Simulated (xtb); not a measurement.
xtb input (GFN1-xTB):

```bash
xtb mol.xyz --gfn 1 --sp --chrg 0 --uhf 1
```
mol.xyz:
```
14

C     -0.68217336     1.57508065    -1.22873420
Si    -0.37213498     0.11875807    -0.16135308
C     -1.93144893    -0.89231946     0.08980439
P      1.21028257    -1.26092706    -1.05497187
P      0.37433445     0.85402560     1.85724177
H     -1.56576278     1.66797432    -1.85138186
H      0.04425005     2.37046290    -1.35270833
H     -2.31850250    -1.24940050    -0.86708925
H     -2.70645543    -0.29109053     0.56875085
H     -1.73598696    -1.76217610     0.71906131
H      0.69011064    -1.23593346    -2.37678878
H      2.14270025    -0.22037676    -1.29800710
H      1.01685364    -0.36644259     2.19570388
H      1.55516118     1.43132437     1.32093289
```

Output:

```
           -------------------------------------------------
          |                Calculation Setup                |
           -------------------------------------------------

           -------------------------------------------------
          |                 G F N 1 - x T B                 |
           -------------------------------------------------

        Reference                      10.1021/acs.jctc.7b00118
      * Hamiltonian:
        H0-scaling (s, p, d)           1.850000    2.250000    2.000000
        zeta-weighting                 0.000000
      * Dispersion:
        s8                             2.400000
        a1                             0.630000
        a2                             5.000000
        s9                             0.000000
      * Repulsion:
        kExp                           1.500000
        rExp                           1.000000
      * Coulomb:
        alpha                          2.000000
        third order                    atomic
        anisotropic                    false
      * Halogen bond correction:
        rad-scale                      1.300000
        damping                        0.440000

          ...................................................
          :                      SETUP                      :
          :.................................................:
          :  # basis functions                  56          :
          :  # atomic orbitals                  53          :
          :  # shells                           31          :
          :  # electrons                        31          :
          :  # halogen bonds                     0          :
          :  max. iterations                   250          :
          :  Hamiltonian                  GFN1-xTB          :
          :  restarted?                      false          :
          :  GBSA solvation                  false          :
          :  PC potential                    false          :
          :  electronic temp.          300.0000000     K    :
          :  accuracy                    1.0000000          :
          :  -> integral cutoff          0.2500000E+02      :
          :  -> integral neglect         0.1000000E-07      :
          :  -> SCF convergence          0.1000000E-05 Eh   :
          :  -> wf. convergence          0.2000000E-04 e    :
          :  Broyden damping             0.4000000          :
          :  net charge                          0          :
          :  unpaired electrons                  1          :
          ...................................................

 iter      E             dE          RMSdq      gap      omega  full diag
   1    -16.1502855 -0.161503E+02  0.692E+00    4.44       0.0  T
   2    -16.1631982 -0.129127E-01  0.438E+00    2.47       1.0  T
   3    -16.0855662  0.776320E-01  0.383E+00    4.56       1.0  T
   4    -16.2798229 -0.194257E+00  0.773E-01    3.73       1.0  T
   5    -16.2919102 -0.120873E-01  0.255E-01    4.13       1.0  T
   6    -16.2926851 -0.774907E-03  0.121E-01    4.16       1.0  T
   7    -16.2928241 -0.139062E-03  0.306E-02    4.21       1.0  T
   8    -16.2928308 -0.663209E-05  0.113E-02    4.20       2.4  T
   9    -16.2928322 -0.144830E-05  0.591E-03    4.20       4.5  T
  10    -16.2928326 -0.384226E-06  0.100E-03    4.20      26.6  T
  11    -16.2928326 -0.149108E-07  0.220E-04    4.20     121.5  T
  12    -16.2928326 -0.343984E-09  0.564E-05    4.20     474.2  T
  13    -16.2928326 -0.401315E-10  0.174E-05    4.20    1534.7  T

   *** convergence criteria satisfied after 13 iterations ***

         #    Occupation            Energy/Eh            Energy/eV
      -------------------------------------------------------------
         1        2.0000           -0.7354727             -20.0132
       ...           ...                  ...                  ...
        10        2.0000           -0.4890003             -13.3064
        11        2.0000           -0.4647897             -12.6476
        12        2.0000           -0.4530085             -12.3270
        13        2.0000           -0.4296742             -11.6920
        14        2.0000           -0.4054745             -11.0335
        15        2.0000           -0.3904768             -10.6254
        16        1.0000           -0.3507711              -9.5450 (HOMO)
        17                         -0.1962596              -5.3405 (LUMO)
        18                         -0.1850018              -5.0342
        19                         -0.1719233              -4.6783
        20                         -0.1548311              -4.2132
        21                         -0.1380724              -3.7571
       ...                                ...                  ...
        53                          1.2539248              34.1210
      -------------------------------------------------------------
                  HL-Gap            0.1545115 Eh            4.2045 eV
             Fermi-level           -0.3220696 Eh           -8.7640 eV

 SCC (total)                   0 d,  0 h,  0 min,  0.014 sec
 SCC setup                      ...        0 min,  0.000 sec (  0.559%)
 Dispersion                     ...        0 min,  0.000 sec (  0.279%)
 classical contributions        ...        0 min,  0.000 sec (  0.108%)
 integral evaluation            ...        0 min,  0.003 sec ( 23.761%)
 iterations                     ...        0 min,  0.004 sec ( 29.203%)
 molecular gradient             ...        0 min,  0.006 sec ( 44.846%)
 printout                       ...        0 min,  0.000 sec (  1.190%)

         :::::::::::::::::::::::::::::::::::::::::::::::::::::
         ::                     SUMMARY                     ::
         :::::::::::::::::::::::::::::::::::::::::::::::::::::
         :: total energy             -16.140036930707 Eh    ::
         :: gradient norm              0.036151255853 Eh/a0 ::
         :: HOMO-LUMO gap              4.204471047993 eV    ::
         ::.................................................::
         :: SCC energy               -16.292832607079 Eh    ::
         :: -> electrostatic           0.002920443467 Eh    ::
         :: repulsion energy           0.159734305022 Eh    ::
         :: dispersion energy         -0.006938628651 Eh    ::
         :: halogen bond corr.         0.000000000000 Eh    ::
         :: add. restraining           0.000000000000 Eh    ::
         :: total charge              -0.000000000000 e     ::
         :::::::::::::::::::::::::::::::::::::::::::::::::::::

           -------------------------------------------------
          |                Property Printout                |
           -------------------------------------------------

    * Orbital Energies and Occupations

         #    Occupation            Energy/Eh            Energy/eV
      -------------------------------------------------------------
         1        2.0000           -0.7354727             -20.0132
       ...           ...                  ...                  ...
         4        2.0000           -0.5891360             -16.0312
         5        2.0000           -0.5423751             -14.7588
         6        2.0000           -0.5084211             -13.8348
         7        2.0000           -0.5065939             -13.7851
         8        2.0000           -0.5021512             -13.6642
         9        2.0000           -0.4970503             -13.5254
        10        2.0000           -0.4890003             -13.3064
        11        2.0000           -0.4647897             -12.6476
        12        2.0000           -0.4530085             -12.3270
        13        2.0000           -0.4296742             -11.6920
        14        2.0000           -0.4054745             -11.0335
        15        2.0000           -0.3904768             -10.6254
        16        1.0000           -0.3507711              -9.5450 (HOMO)
        17                         -0.1962596              -5.3405 (LUMO)
        18                         -0.1850018              -5.0342
        19                         -0.1719233              -4.6783
        20                         -0.1548311              -4.2132
        21                         -0.1380724              -3.7571
        22                         -0.1241456              -3.3782
        23                         -0.1143091              -3.1105
        24                         -0.1105876              -3.0092
        25                         -0.0864992              -2.3538
        26                         -0.0745231              -2.0279
        27                         -0.0702108              -1.9105
       ...                                ...                  ...
        53                          1.2539248              34.1210
      -------------------------------------------------------------
                  HL-Gap            0.1545115 Eh            4.2045 eV
             Fermi-level           -0.3220696 Eh           -8.7640 eV

  Mulliken/CM5 charges         n(s)   n(p)   n(d)
     1C    -0.19949 -0.25623   1.075  3.125  0.000
     2Si    0.16336  0.03832   1.243  1.809  0.785
     3C    -0.19088 -0.29703   1.003  3.188  0.000
     4P    -0.04382 -0.20308   1.770  3.218  0.056
     5P    -0.05707 -0.21553   1.764  3.247  0.047
     6H     0.04161  0.09563   0.958  0.000  0.000
     7H     0.03798  0.09234   0.962  0.000  0.000
     8H     0.04580  0.10076   0.954  0.000  0.000
     9H     0.04763  0.10270   0.952  0.000  0.000
    10H     0.04284  0.09811   0.957  0.000  0.000
    11H     0.03170  0.11411   0.968  0.000  0.000
    12H     0.03175  0.11498   0.968  0.000  0.000
    13H     0.02228  0.10542   0.978  0.000  0.000
    14H     0.02631  0.10950   0.974  0.000  0.000

Wiberg/Mayer (AO) data.
largest (>0.10) Wiberg bond orders for each atom

 ---------------------------------------------------------------------------
     #   Z sym  total        # sym  WBO       # sym  WBO       # sym  WBO
 ---------------------------------------------------------------------------
     1   6 C    3.568 --     2 Si   1.325     7 H    0.956     6 H    0.955
                             4 P    0.183     5 P    0.105
     2  14 Si   4.802 --     1 C    1.325     5 P    1.046     3 C    1.029
                             4 P    1.003
     3   6 C    3.950 --     2 Si   1.029    10 H    0.945     9 H    0.943
                             8 H    0.943
     4  15 P    3.156 --     2 Si   1.003    11 H    0.946    12 H    0.943
                             1 C    0.183
     5  15 P    3.127 --     2 Si   1.046    13 H    0.945    14 H    0.941
                             1 C    0.105
     6   1 H    1.001 --     1 C    0.955
     7   1 H    1.002 --     1 C    0.956
     8   1 H    1.000 --     3 C    0.943
     9   1 H    1.000 --     3 C    0.943
    10   1 H    1.000 --     3 C    0.945
    11   1 H    1.006 --     4 P    0.946
    12   1 H    1.006 --     4 P    0.943
    13   1 H    1.005 --     5 P    0.945
    14   1 H    1.004 --     5 P    0.941
 ---------------------------------------------------------------------------

Topologies differ in total number of bonds
Writing topology from bond orders to xtbtopo.mol

 dipole moment from electron density (au)
     X       Y       Z
   0.2026  -0.3389  -0.3673  total (Debye):    1.371

           -------------------------------------------------
          | TOTAL ENERGY              -16.140036930707 Eh   |
          | GRADIENT NORM               0.036151255853 Eh/α |
          | HOMO-LUMO GAP               4.204471047993 eV   |
           -------------------------------------------------

------------------------------------------------------------------------
------------------------------------------------------------------------
 total:
Note: The following floating-point exceptions are signalling: IEEE_DENORMAL
normal termination of xtb
 SCF:
```
